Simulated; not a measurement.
Reaction (ligand exchange at the Si–N bond): `C[SiH2]O[SiH2]N` + HCl → `C[SiH2]O[SiH2]Cl` + NH₃

Isolated molecules relaxed with PBE0-D4/def2-TZVP; ΔE leaves out vibrations. CCSD(T)/CBS adds triple-zeta CCSD(T) − MP2 to the extrapolated MP2 energy (def2 sets, frozen cores). This one scheme is used for every species. DFT in def2-TZVPP. B3LYP here is the variant with VWN-RPA as its local correlation; programs differ in this. One conformer a species, not always the lowest.

| level | ΔE (kJ/mol) | difference from CCSD(T)/CBS |
| --- | --- | --- |
| PBE-D4 | -47.4 | -2.0 |
| r2SCAN-D4 | -46.7 | -1.3 |
| PBE0-D4 | -47.3 | -1.9 |
| B3LYP-D4 | -44.9 | 0.5 |
| ωB97X-V | -45.0 | 0.4 |
| ωB97M-V | -44.7 | 0.7 |
| B2PLYP | -43.3 | 2.1 |
| PBE | -46.1 | -0.7 |
| r2SCAN | -46.5 | -1.1 |
| PBE0 | -46.0 | -0.6 |
| B3LYP | -42.6 | 2.8 |
| HF/def2-TZVPP | -44.3 | 1.1 |
| MP2/def2-TZVPP | -44.9 | 0.5 |
| SCS-MP2/def2-TZVPP | -43.3 | 2.1 |
| CCSD/def2-TZVPP | -41.1 | 4.3 |
| CCSD(T)/def2-TZVPP | -41.7 | 3.7 |
| HF/def2-QZVPP | -44.1 | 1.3 |
| MP2/def2-QZVPP | -46.9 | -1.5 |
| SCS-MP2/def2-QZVPP | -45.3 | 0.1 |
| HF/CBS(def2) | -44.0 | 1.4 |
| MP2/CBS(def2) | -48.6 | -3.2 |
| CCSD/CBS(def2) | -44.8 | 0.6 |
| CCSD(T)/CBS | -45.4 | 0 |

Largest T1 diagnostic among the species: 0.011.

CCSD(T)/CBS has its own doubt, a few kJ/mol and more with outer-core shells, so smaller differences from it don't rank the levels.

Wall times of runs on species here (2 to 14 atoms): B97M-V/def2-TZVPP single point (3 runs), 0.7 to 20 s each; r2SCAN-D4/def2-TZVPP single point (4 runs), 0.6 to 11 s each; wB97M-V/def2-TZVPP single point (4 runs), 0.8 to 25 s each; CCSD(T)/def2-TZVPP single point (4 runs), 0.25 s to 12 min each. They ran on 2 to 4 threads of various AMD EPYC and Arm Neoverse processors (where recorded). Some hosts were shared, so the times are rough. The program was a development build.
